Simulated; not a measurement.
Species: the lutetium ion Lu+. Configuration: [Xe] 4f14 6s2.

Calculated with a radial shooting solver on a logarithmic mesh with Libxc functionals: non-relativistic Kohn-Sham, BLYP, spin-unpolarised, spherical densities, point nucleus; relativity is left out, which matters for an element this heavy.

Energy parts (eV):
part                      energy
total                 -377044.84
kinetic                376956.39
electron-nucleus      -897247.68
Hartree                151052.85
exchange-correlation    -7806.39

Orbitals (lengths in bohr, moments of r in powers of bohr; <r^-3> diverges for s and p1/2; r(max) is where P^2 peaks; r(90%) holds 90 % of the orbital's charge):
orbital  occ.  eigenvalue (eV)  <r^-3>  r(90%)   <1/r>   r(max)
1s          2        -58480.72       -  0.0379   70.46  0.01416
2s          2        -9523.557       -   0.139   16.48  0.07725
2p          6        -9110.877   12450   0.124   16.52  0.06001
3s          2        -2145.800       -   0.336   6.306   0.2130
3p          6        -1956.576    2628   0.328   6.254   0.2009
3d         10        -1603.785   459.8   0.300   6.171   0.1590
4s          2        -420.4043       -   0.743   2.701   0.4816
4p          6        -342.9616   586.7   0.766   2.606   0.4837
4d         10        -202.7581   87.56   0.826   2.400   0.4831
4f         14         -24.3228   14.73    1.18   1.882   0.4608
5s          2         -59.8651       -    1.84   1.026    1.135
5p          6         -39.0005   74.23    2.11  0.9047    1.238
6s          2         -10.2301       -    5.05  0.3604    3.067

The highest occupied level is 6s at -10.230 eV. The density falls to 0.001 e/bohr^3 at r = 4.79 bohr. The electron density at the nucleus is 2.559e+05 e/bohr^3. Virial ratio -V/T = 2.00023.

Time and hardware: the run behind this took 0.14 s of wall time on one thread (processor not recorded).
